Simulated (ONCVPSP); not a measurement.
# zinc: ONCV pseudisation with PBEsol, scalar-relativistic reference atom.

```json
{
 "Element": "Zn",
 "Generator": "ONCVPSP 4.0.1",
 "Type": "optimised norm-conserving Vanderbilt (ONCV)",
 "Functional": "PBEsol",
 "Relativity": "scalar-relativistic",
 "Frozen core": "[Ar]",
 "Valence charge": "12",
 "Reference configuration": "3d10 4s1.5 4p0.5",
 "Partial waves": "4s: rc 1.95 bohr, ncon 4, nbas 8, qcut 2.6 1/bohr, 3 projectors, debl 3.4 Ha; 4p: rc 2.75 bohr, ncon 3, nbas 8, qcut 2.8 1/bohr, 1 projector; 3d: rc 0.95 bohr, ncon 4, nbas 9, qcut 19.6 1/bohr, local",
 "Local potential": "the d channel",
 "Core correction": "none"
}
```

All-electron outer shells of the reference configuration (PBEsol, scalar-relativistic, ld1.x):

```csv
shell,level (eV),outermost node (bohr),outermost maximum (bohr)
3s,-130.11,0.28,0.59
3p,-84.44,0.25,0.59
3d,-11.33,–,0.57
4s,-6.76,0.85,2.06
4p,-1.63,0.92,2.96
```

Results:

```json
{
  "Cutoffs needed": "128 Ha and 147 Ha (the cutoffs (Ha) at which the residual kinetic energy of the hardest occupied pseudo-wave falls to 1 and 0.1 mHa per electron)",
  "Ghost test": "ghosts flagged at negative energy: s at -246.8 eV, p at -233.4 eV; no localised positive-energy state flagged; a true bound ghost makes a file unfit for plane-wave use",
  "Configuration tests": "1 of 4 tests not solved or not reliable"
}
```

Generation and tests took about 2.6 s on one core of a shared server CPU.
